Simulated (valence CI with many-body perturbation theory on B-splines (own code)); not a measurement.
# Og87+: one-electron terms

Level of theory: relativistic CI+MBPT: three valence electrons over a frozen Dirac-Fock core [Ar] 3d10, radial functions for each j: 11 s, 11 p, 10 d, 8 f, 5 g, 2 h, with the one-electron correlation potential Σ1, the two-electron term Σ2, the three-electron term Σ3, Breit, model QED; selected CI, second order for the rest, scaled by the run's own slope (own B-spline code, finite nucleus).

No measured spectrum was set against this ion. As an estimate, large intervals hold to a few tenths of a per cent, small ones and those within an open d or f shell to about a per cent. The list stops below the first excitations out of the core. The start configuration was taken from a lighter ion of the sequence.

These are the spectroscopic orbitals of the CI (the correlating ones are not listed), shaped by the core and the other valence electrons. h is the expectation value of the core's Dirac-Fock operator, without the valence repulsion; Σ1 is computed up to l = 3 at one energy for each symmetry, that of its lowest orbital but kept below the first core excitation, so for empty shells it is not the orbital's own correlation shift; Breit and QED include the response of the core.

| Orbital | h (hartree) | Σ1 (cm⁻¹) | Breit (cm⁻¹) | QED (cm⁻¹) | ⟨r⟩ (bohr) |
| --- | --- | --- | --- | --- | --- |
| 4s1/2 | -353.1 | -21413 | 122487 | 79696 | 0.1916 |
| 5s1/2 | -210.9 | -7662 | 53782 | 36769 | 0.3219 |
| 6s1/2 | -140.03 | -3724 | 27893 | 19756 | 0.4867 |
| 7s1/2 | -99.662 | -2123 | 16541 | 11836 | 0.6853 |
| 8s1/2 | -74.516 | -1332 | 10615 | 7642 | 0.9180 |
| 9s1/2 | -57.805 | -893 | 7218 | 5217 | 1.185 |
| 4p1/2 | -345.13 | -24715 | 191336 | 22819 | 0.1853 |
| 5p1/2 | -207 | -8889 | 85172 | 10477 | 0.3177 |
| 6p1/2 | -137.87 | -4369 | 43708 | 5675 | 0.4839 |
| 7p1/2 | -98.345 | -2504 | 26082 | 3412 | 0.6841 |
| 8p1/2 | -73.657 | -1577 | 16807 | 2208 | 0.9184 |
| 9p1/2 | -57.215 | -1061 | 11461 | 1510 | 1.187 |
| 4p3/2 | -295.02 | -15541 | 71143 | 21930 | 0.2194 |
| 5p3/2 | -183.14 | -6481 | 33659 | 10650 | 0.3611 |
| 6p3/2 | -124.67 | -3395 | 22586 | 5973 | 0.5367 |
| 7p3/2 | -90.301 | -2017 | 13833 | 3678 | 0.7464 |
| 8p3/2 | -68.397 | -1301 | 9082 | 2423 | 0.9902 |
| 9p3/2 | -53.588 | -890 | 6282 | 1679 | 1.268 |
| 4d3/2 | -283.49 | -19953 | 69802 | -551 | 0.2061 |
| 5d3/2 | -177.52 | -8021 | 33573 | -42.1 | 0.3506 |
| 6d3/2 | -121.53 | -4152 | 18803 | 39.2 | 0.5288 |
| 7d3/2 | -88.368 | -2454 | 11558 | 46.5 | 0.7412 |
| 8d3/2 | -67.124 | -1578 | 7608 | 40.0 | 0.9876 |
| 4d5/2 | -275.03 | -17086 | 45910 | 2577 | 0.2139 |
| 5d5/2 | -173.32 | -6800 | 21146 | 1454 | 0.3602 |
| 6d5/2 | -119.14 | -3514 | 11986 | 876 | 0.5403 |
| 7d5/2 | -86.879 | -2079 | 7289 | 563 | 0.7546 |
| 8d5/2 | -66.136 | -1339 | 4769 | 381 | 1.003 |
| 4f5/2 | -263.63 | -18239 | 35160 | -2445 | 0.1882 |
| 5f5/2 | -168.16 | -6091 | 14979 | -1168 | 0.3376 |
| 6f5/2 | -116.32 | -3081 | 7811 | -652 | 0.5203 |
| 7f5/2 | -85.161 | -1824 | 4666 | -401 | 0.7370 |
| 4f7/2 | -260.83 | -15989 | 18010 | -533 | 0.1917 |
| 5f7/2 | -166.64 | -5402 | 7742 | -195 | 0.3418 |
| 6f7/2 | -115.42 | -2771 | 4197 | -93.9 | 0.5252 |
| 7f7/2 | -84.593 | -1656 | 2543 | -52.7 | 0.7427 |
| 5g7/2 | -163.78 |  | 2339 | -386 | 0.3045 |
| 6g7/2 | -113.83 |  | 1835 | -254 | 0.4891 |
| 7g7/2 | -83.616 |  | 1242 | -170 | 0.7079 |
| 5g9/2 | -163.06 |  | 645 | 85.1 | 0.3068 |
| 6g9/2 | -113.41 |  | 507 | 24.6 | 0.4916 |
| 7g9/2 | -83.347 |  | 329 | 7.9 | 0.7108 |
| 6h9/2 | -113.08 |  |  |  | 0.4384 |
| 6h11/2 | -112.81 |  |  |  | 0.4401 |

Among the shells of the start configuration 4s2 4p1, Σ1 is largest in size for 4p1/2, where it is 0.033 % of h.

Lowest root of each symmetry, sizes in configuration state functions:

| J | Parity | Roots | Reference | Variational | Second order | Change by selected CI (cm⁻¹) | Change by second order (cm⁻¹) |
| --- | --- | --- | --- | --- | --- | --- | --- |
| 1/2 | even | 8 | 80 | 8295 | 8631 | -9308 | 0 |
| 3/2 | even | 11 | 133 | 14019 | 10896 | -6908 | 0 |
| 5/2 | even | 13 | 147 | 18843 | 9421 | -7424 | -1 |
| 7/2 | even | 7 | 119 | 16910 | 11240 | -8417 | -4 |
| 9/2 | even | 3 | 80 | 12162 | 12098 | -8848 | -4 |
| 11/2 | even | 1 | 35 | 5352 | 7815 | -5630 | -3 |
| 1/2 | odd | 7 | 76 | 7741 | 9165 | -9520 | 0 |
| 3/2 | odd | 11 | 130 | 12821 | 10325 | -7996 | 0 |
| 5/2 | odd | 11 | 143 | 15404 | 12784 | -7799 | -2 |
| 7/2 | odd | 7 | 123 | 14741 | 18399 | -7565 | -2 |
| 9/2 | odd | 2 | 79 | 9584 | 14587 | -4860 | -4 |

Run time: the run behind this took 52 s of wall time on one thread of Intel Xeon Platinum 8488C (Sapphire Rapids). The host was shared with other jobs, which can slow a run.
